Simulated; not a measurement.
Po IV, 81 electrons, occupied as [Hg] 6p1 (the NIST ground configuration).

Method: Dirac Kohn-Sham, Slater X-alpha with alpha = 0.971, spin-unpolarised, spherical densities, point nucleus; open shells are shared between the two j in proportion to 2j + 1; computed with a radial shooting solver on a logarithmic mesh with Libxc functionals.

Energy parts (hartree):
| part | energy |
|---|---|
| total | -22402.0020 |
| kinetic | 26333.8869 |
| electron-nucleus | -56697.6881 |
| Hartree | 8527.8121 |
| exchange | -566.0129 |

Orbitals (lengths in bohr, moments of r in powers of bohr; <r^-3> diverges for s and p1/2; r(90%) holds 90 % of the orbital's charge):
orbital      occ.  eigenvalue (hartree)  r(90%)  <r^-3>   <1/r>  small-component weight
1s1/2           2             -3435.787  0.0285       -   105.5                1.04e-01
2s1/2           2             -622.8311   0.101       -   26.23                2.41e-02
2p1/2           2             -599.5550  0.0884       -   26.18                2.42e-02
2p3/2           4             -508.4166   0.101   25680   20.58                2.11e-02
3s1/2           2             -152.7485   0.247       -   9.621                8.15e-03
3p1/2           2             -142.0799   0.238       -   9.534                8.11e-03
3p3/2           4             -121.5306   0.261    6149   8.062                7.21e-03
3d3/2           4             -103.9600   0.235    1087   7.969                7.11e-03
3d5/2           6             -99.59910   0.242   876.3   7.647                6.87e-03
4s1/2           2             -36.78386   0.527       -   4.104                2.85e-03
4p1/2           2             -32.07866   0.534       -   3.997                2.76e-03
4p3/2           4             -26.94824   0.582    1545   3.488                2.41e-03
4d3/2           4             -19.25689   0.601   250.3   3.301                2.21e-03
4d5/2           6             -18.29168   0.616   197.0   3.188                2.13e-03
4f5/2           6              -8.23149   0.659   45.22   2.878                1.78e-03
4f7/2           8              -8.00143   0.668   42.74   2.835                1.74e-03
5s1/2           2              -7.75570    1.14       -   1.744                8.14e-04
5p1/2           2              -6.07403    1.21       -   1.627                7.27e-04
5p3/2           4              -5.03300    1.34   309.8   1.440                6.14e-04
5d3/2           4              -2.62712    1.64   36.68   1.185                4.32e-04
5d5/2           6              -2.48876    1.70   28.31   1.144                4.08e-04
6s1/2           2              -1.74520    2.65       -  0.6985                1.70e-04
6p1/2    0.333333              -1.31834    3.02       -  0.6110                1.33e-04
6p3/2    0.666667              -1.16472    3.30   45.95  0.5509                1.12e-04

The highest occupied level is 6p3/2 at -31.694 eV. The density falls to 0.001 e/bohr^3 at r = 3.56 bohr.

The calculation behind this took 0.24 s of wall time on one thread (processor not recorded).
